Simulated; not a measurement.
Be(CN)2 (BeC2N2). Charge 0, multiplicity 1. Geometry relaxed at B3LYP-D4/def2-TZVP.

Cartesian coordinates in Å:
```
Be -0.008 0.003 0.002
C -0.702 -1.460 -0.280
N -1.184 -2.489 -0.483
C 0.697 1.462 0.282
N 1.197 2.483 0.478
```

(1) Estimate the harmonic wavenumbers at RKS B3LYP-D4/def2-TZVP (unscaled). Is this a minimum?

Answers

(1) 110, 110, 254, 254, 405, 405, 446, 1143, 2300, 2317 cm⁻¹. Yes, no mode is imaginary beyond noise. Zero-point energy 46.3 kJ/mol. It took 22 s on 4 threads of Arm Neoverse V1 on a shared host.
